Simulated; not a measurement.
Input:

Input:
```yaml
crystal:
  periodic: [false, false, false]
  atoms:
    - {symbol: C, position_ang: [2.65482464, 0.60617953, -0.46869820]}
    - {symbol: C, position_ang: [1.45565457, -0.21464940, -0.00400056]}
    - {symbol: C, position_ang: [0.13425509, 0.50211657, -0.24165901]}
    - {symbol: C, position_ang: [-1.09223806, -0.27319619, 0.20229246]}
    - {symbol: O, position_ang: [-1.01330587, -1.37383477, 0.69692754]}
    - {symbol: C, position_ang: [-2.42672820, 0.40880534, -0.00796481]}
    - {symbol: H, position_ang: [2.71042546, 1.56197940, 0.05852821]}
    - {symbol: H, position_ang: [2.59713841, 0.82325721, -1.53835334]}
    - {symbol: H, position_ang: [3.59033933, 0.07405965, -0.28890987]}
    - {symbol: H, position_ang: [1.43588541, -1.17777545, -0.51803410]}
    - {symbol: H, position_ang: [1.54791934, -0.44862058, 1.05858876]}
    - {symbol: H, position_ang: [0.00795939, 0.74407910, -1.30409680]}
    - {symbol: H, position_ang: [0.11909622, 1.47198759, 0.27046283]}
    - {symbol: H, position_ang: [-2.56761132, 0.64777003, -1.06495225]}
    - {symbol: H, position_ang: [-2.45658009, 1.35495021, 0.53820845]}
    - {symbol: H, position_ang: [-3.23273324, -0.23654398, 0.33331869]}
basis:
  gaussian:
    orbitals: def2-TZVP
hamiltonian:
  xc: {name: PBE}
relax: {f_tol: 0.003, max_steps: 100}
```

Q: Which total energy does the run end on?

A: -271.52819 Eh (PBE/def2-TZVP). The basis has 246 functions.
